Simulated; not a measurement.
Results of a calculation; reference values are marked as such.
The astatine anion At-, [Rn], held by a Watson sphere: a shell of charge +1.04 at radius R that stands for the Madelung well of a crystal (potential energy -1.04/R inside, -1.04/r outside, in hartree with lengths in bohr). Level of theory: scalar-relativistic Kohn-Sham, r2SCAN, spin-polarised, spherical densities, finite nucleus; meta-GGA in the generalised Kohn-Sham scheme; Fermi nuclear charge, rms radius of each element as measured or else 0.836 A^(1/3) + 0.57 fm (a radial shooting solver on a logarithmic mesh with Libxc functionals).

R (bohr) = 2.85: e(5d) (eV) -40.213; e(6s) (eV) -20.253; e(6p) (eV) -7.647; <r> 6p (bohr) 2.641; sum of <r^2> (bohr^2) 84.91; X-ray form factor at sin(theta)/lambda = 0.3 1/angstrom 63.639
R (bohr) = 3.54: e(5d) (eV) -39.567; e(6s) (eV) -19.394; e(6p) (eV) -6.961; <r> 6p (bohr) 2.716; sum of <r^2> (bohr^2) 88.03; X-ray form factor at sin(theta)/lambda = 0.3 1/angstrom 63.672
R (bohr) = 5.28: e(5d) (eV) -38.145; e(6s) (eV) -17.765; e(6p) (eV) -5.355; <r> 6p (bohr) 2.812; sum of <r^2> (bohr^2) 92.54; X-ray form factor at sin(theta)/lambda = 0.3 1/angstrom 63.695
R (bohr) = 5.95: e(5d) (eV) -37.682; e(6s) (eV) -17.283; e(6p) (eV) -4.864; <r> 6p (bohr) 2.827; sum of <r^2> (bohr^2) 93.37; X-ray form factor at sin(theta)/lambda = 0.3 1/angstrom 63.696
R (bohr) = 6.51: e(5d) (eV) -37.339; e(6s) (eV) -16.933; e(6p) (eV) -4.508; <r> 6p (bohr) 2.835; sum of <r^2> (bohr^2) 93.83; X-ray form factor at sin(theta)/lambda = 0.3 1/angstrom 63.697

Run times: 5 timed runs behind this needed 0.19 to 0.2 s of wall time each (median 0.19 s), on one thread (processor not recorded).
